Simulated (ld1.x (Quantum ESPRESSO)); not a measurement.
# What one change does to a pseudopotential (Bk, TM)

```json
{
  "Element": "berkelium (Bk)",
  "Generator": "ld1.x (Quantum ESPRESSO) 7.5",
  "Type": "norm-conserving Troullier–Martins (Kleinman–Bylander form)",
  "Functional": "LDA (PZ)",
  "Relativity": "scalar-relativistic",
  "Frozen core": "[Rn] 5f8",
  "Valence charge": "3",
  "Reference configuration": "6d1 7s1.5 7p0 (charge +0.5)",
  "Partial waves": "7p (bound, empty): rc 3.50 bohr; 6d (bound): rc 3.90 bohr; 7s (bound): rc 2.80 bohr",
  "Local potential": "the s channel",
  "Core correction": "none"
}
```

Change: wave 6d (bound): rc 3.90 bohr becomes 6d (bound): rc 5.78 bohr.

Cutoffs: the cutoffs (Ry, on a coarse ladder) from which the occupation-weighted sum of valence levels, in a spherical-Bessel basis at the reference potential, stays within 10 and 1 mRy of its value at 400 Ry; they do not see the model core or the augmentation charge, which bear on the density cutoff. Errors are all-electron minus pseudo energies relative to the spin-unpolarised reference configuration. Spin-polarised tests are left out, since the open f shell is frozen unpolarised in the core.

**Question.** How do hardness, ghosts and transferability respond?

**Answer.** The potential gets softer (10 Ry and 15 Ry → 8 Ry and 12 Ry); of the 7 tests that both files solve, the error grows in 1 and shrinks in 5 by more than 15 % and 0.3 meV (median size 50.7 → 23.8 meV); neither file shows a bound ghost. A larger radius leaves more room for a smooth pseudo-wave, so fewer plane waves are needed.

| quantity | base | changed |
| --- | --- | --- |
| cutoff, loose | 10 Ry | 8 Ry |
| cutoff, tight | 15 Ry | 12 Ry |
| loose cutoff by channel (10 mRy a level) | d 10 Ry, s 6 Ry | d 6 Ry, s 6 Ry |
| bound ghosts | none | none |
| error for 6d1 7s2 7p0, meV [ΔE -3.06 eV] | +6.3 | +1.7 |
| error for 6d1 7s1 7p0, meV [ΔE 4.44 eV] | +5.1 | -1.1 |
| error for 6d1 7s0 7p0, meV [ΔE 17.78 eV] | +120 | +36 |
| error for 6d0 7s2 7p1, meV [ΔE -1.69 eV] | +101 | +139 |
| error for 6d1 7s1 7p1, meV [ΔE 0.70 eV] | +4.6 | +4.5 |
| error for 6d1 7s0 7p1, meV [ΔE 9.18 eV] | +51 | +24 |
| error for 6d2 7s0 7p0, meV [ΔE 6.83 eV] | +75 | +45 |

Of two timed runs behind this, the shorter took 9.7 s of wall time and the longer 12 s, on one thread (processor not recorded).
